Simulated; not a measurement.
The numbers below are computed, except where a source is named.
Al3+, 10 electrons, occupied as [He] 2s2 2p5 3s1 (not the ground configuration). Code: a radial shooting solver on a logarithmic mesh with Libxc functionals. Model: Dirac Kohn-Sham, BP86, spin-unpolarised, spherical densities, point nucleus; open shells are shared between the two j in proportion to 2j + 1.

Normalised radial functions P(r) = r R(r) (large component), r in bohr:

r           3s1/2    3p3/2
0.007851   0.0616   0.0015
0.009981   0.0760   0.0023
0.01269    0.0930   0.0037
0.016      0.1120   0.0058
0.02034    0.1340   0.0091
0.02586    0.1575   0.0142
0.03287    0.1809   0.0219
0.04146    0.2007   0.0330
0.0527     0.2142   0.0496
0.067      0.2149   0.0734
0.08517    0.1953   0.1060
0.1074     0.1503   0.1471
0.1365     0.0714   0.1995
0.1736    -0.0401   0.2588
0.2207    -0.1735   0.3172
0.2783    -0.3002   0.3600
0.3538    -0.3915   0.3712
0.4497    -0.3977   0.3268
0.5717    -0.2843   0.2094
0.721     -0.0575   0.0237
0.9166     0.2573  -0.2237
1.165      0.5680  -0.4807
1.481      0.7716  -0.6808
1.868      0.7942  -0.7545
2.375      0.6324  -0.6683
3.019      0.3764  -0.4568
3.838      0.1597  -0.2312
4.84       0.0482  -0.0866
6.153      0.0087  -0.0205

3s1/2: eigenvalue -38.070 eV, 2 radial nodes at r = 0.160, 0.756 bohr, <r> = 1.92 bohr, 90 % of the charge inside 2.83 bohr. 3p3/2 (empty): eigenvalue -30.222 eV, 1 radial node at r = 0.739 bohr, <r> = 2.10 bohr, 90 % of the charge inside 3.14 bohr.

Cost: the run behind this took 0.08 s on one thread (processor not recorded).
